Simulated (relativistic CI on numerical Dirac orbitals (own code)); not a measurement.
## One change at a time: Sg VII

Base calculation: Dirac-Coulomb-Breit CI, KLI orbitals optimised for each configuration, model QED, unscaled Slater integrals.

CI space (outside the closed core [Xe] 4f14 5d10): 5f14.6s2.6p6, 5f14.6s2.6p5.6d, 5f13.6s2.6p6.6d, 5f13.6s2.6p6.7s, 5f14.6s2.6p5.6f, 5f13.6s2.6p6.5g, 5f14.6s2.6p5.7s, 5f13.6s2.6p6.7p, 5f14.6s2.6p5.6g, 5f14.6s.6p6.6d, 5f14.6s2.6p5.7p, 5f13.6s2.6p6.7d, 5f13.6s2.6p6.6f. Double excitations out of closed p, d and f shells are left out; levels of such configurations are missing from the list, as are those of other unlisted configurations, and high levels can miss mixing partners.

Variants: (1) P86 correlation estimate; (2) non-relativistic limit. Shifts of the energy above 5f14.6s2.6p6 1S_0, in cm⁻¹, for the lowest level and the first level of each name with at least 55 % of one term (blank where a level changes its place among those of its configuration and J or its character, or is not in the variant):

```csv
Level,Base,Δ(1),Δ(2)
5f14.6s2.6p6 1S_0,0,0,0
5f13.6s2.6p6.6d 3P°_2,246545,+4657,+125929
5f13.6s2.6p6.6d 3P°_1,267047,+4333,+105428
5f14.6s2.6p5.6d 3P°_0,269458,+3430,-11222
5f13.6s2.6p6.6d 3H°_6,270460,+4677,+109763
5f13.6s2.6p6.6d 3G°_5,280795,+4677,
5f13.6s2.6p6.6d 3H°_4,283546,+4673,
5f13.6s2.6p6.6d 3G°_3,293751,+4638,+98135
5f13.6s2.6p6.6d 3P°_0,294620,+4522,+77854
5f13.6s2.6p6.6d 3D°_1,300463,+4652,
5f14.6s2.6p5.6d 3F°_4,301063,+3622,-33334
5f14.6s2.6p5.6d 3D°_3,316178,+3576,-30804
5f13.6s2.6p6.7s 3F°_4,318482,+8388,+209617
5f14.6s2.6p5.7s 3P°_2,345192,+6850,+66357
```

At this charge configurations can still be misplaced by up to about 7 % of their energy. Levels and lines within the n = 5 or 6 shells can be off by up to 10 % or somewhat more, and those that change n by about 2 %, since core polarisation is missing. Levels that differ in their count of f electrons can be misplaced by several ten thousand cm⁻¹, since the correlation energy of f electrons is missing or only estimated; rates across such gaps can be off by orders of magnitude.

Ionisation energy from the two ground configurations alone: base 105.284 eV; P86 correlation estimate 107.04 eV. The NIST ASD value (theoretical) is 109 eV. The gap of more than 2 % comes from missing correlation, or from a tabulated value that is itself an estimate.

LS names give the leading component of a level, which can be under half, so a name can repeat, a term be missing and a line seem to break the LS rules.

Cost: 3 timed runs behind this took 1.3 to 1.7 s of wall time each, on one thread of Arm Neoverse V2. The hosts were shared with other jobs, which can slow a run.
